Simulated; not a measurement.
Calculated with an electronic-structure code (gas phase, PBE0-D4/def2-TZVP geometries, no zero-point term in ΔE). CCSD(T)/CBS is the MP2 limit (def2-TZVPP, def2-QZVPP) plus CCSD(T) − MP2 in def2-TZVPP, frozen cores. This one scheme is used for every species. Functionals use def2-TZVPP. B3LYP here is the variant with VWN-RPA as its local correlation; programs differ in this. One conformer a species, not always the lowest.

`CNCN` + `CO[SiH2]N` → `CN[SiH2]OC` + `NCN`  (substitution at a C–N bond)

Is it downhill or uphill in electronic energy at CCSD(T)/CBS, and by how much? (An estimate is asked.)

The program gave: Uphill: ΔE = +12.8 kJ/mol.

What do these levels give: PBE0-D4, B3LYP-D4, PBE, PBE0, B3LYP, MP2/def2-TZVPP, CCSD/def2-TZVPP, HF/def2-QZVPP, MP2/def2-QZVPP, SCS-MP2/def2-QZVPP, HF/CBS(def2), CCSD/CBS(def2)? (Best estimate.)

The program gave: PBE0-D4 11.8, B3LYP-D4 11.4, PBE 11.9, PBE0 12.4, B3LYP 12.0, MP2/def2-TZVPP 14.0, CCSD/def2-TZVPP 12.5, HF/def2-QZVPP 12.1, MP2/def2-QZVPP 14.0, SCS-MP2/def2-QZVPP 12.7, HF/CBS(def2) 12.0, CCSD/CBS(def2) 12.6 kJ/mol.

Largest T1 diagnostic among the species: 0.011.

Wall times of runs on species here: PBE0-D4/def2-TZVP vibrational analysis (2 runs), 65 s to 2.9 min each. They ran on 2 threads of Arm Neoverse V1. Shared hosts; development build.
